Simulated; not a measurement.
Calculated with an electronic-structure code (gas phase, PBE0-D4/def2-TZVP geometries, no zero-point term in ΔE). CCSD(T)/CBS adds triple-zeta CCSD(T) − MP2 to the extrapolated MP2 energy (def2 sets, frozen cores). This one scheme is used for every species. Functionals use def2-TZVPP. For Ge outer-core shells are correlated without core-valence functions, which leaves a few kJ/mol of doubt a bond. Scalar relativity is left out up to krypton. Each species was taken in one conformer, which may not be the lowest.

`S[CH2][GeH2][Cl]` + `N[SiH](Cl)Cl` → `[Cl][GeH2][NH][SiH](Cl)Cl` + CH₃SH  (ligand exchange at a Ge–C bond)

| level | ΔE (kJ/mol) | difference from CCSD(T)/CBS |
| --- | --- | --- |
| PBE-D4 | -23.7 | 5.0 |
| ωB97X-V | -30.9 | -2.2 |
| ωB97M-V | -29.0 | -0.3 |
| r2SCAN | -27.3 | 1.4 |
| MP2/def2-TZVPP | -31.5 | -2.8 |
| SCS-MP2/def2-TZVPP | -34.5 | -5.8 |
| CCSD/def2-TZVPP | -33.1 | -4.4 |
| HF/def2-QZVPP | -41.4 | -12.7 |
| MP2/CBS(def2) | -27.8 | 0.9 |
| CCSD/CBS(def2) | -29.4 | -0.7 |
| CCSD(T)/CBS | -28.7 | 0 |

Largest T1 diagnostic among the species: 0.010.

The D4 term adds −3.7 kJ/mol with B3LYP and −2.4 kJ/mol with PBE0; it sums over pairs of atoms, weighted by their polarisabilities, and B3LYP, whose exchange is more repulsive, gets the larger term. In def2-TZVPP, CCSD(T) changes the Hartree–Fock value by +8.3 kJ/mol (the triples alone add +0.6 kJ/mol) and MP2 changes it by +9.3 kJ/mol.

B3LYP here is the variant with VWN-RPA as its local correlation; programs differ in this.

CCSD(T)/CBS has its own doubt, a few kJ/mol and more with outer-core shells, so smaller differences from it don't rank the levels.

Wall times of runs on species here (6 to 10 atoms): PBE-D4/def2-TZVPP single point (4 runs), 0.4 to 2.3 s each on 2 to 4 threads, plus one NVIDIA H100 GPU for one of the runs; PBE0-D4/def2-TZVP vibrational analysis (3 runs), 7.5 to 90 s each on 2 to 4 threads. They ran on various AMD EPYC and Intel Xeon processors (where recorded). Some hosts and some GPUs were shared with other jobs. The program was a development build.
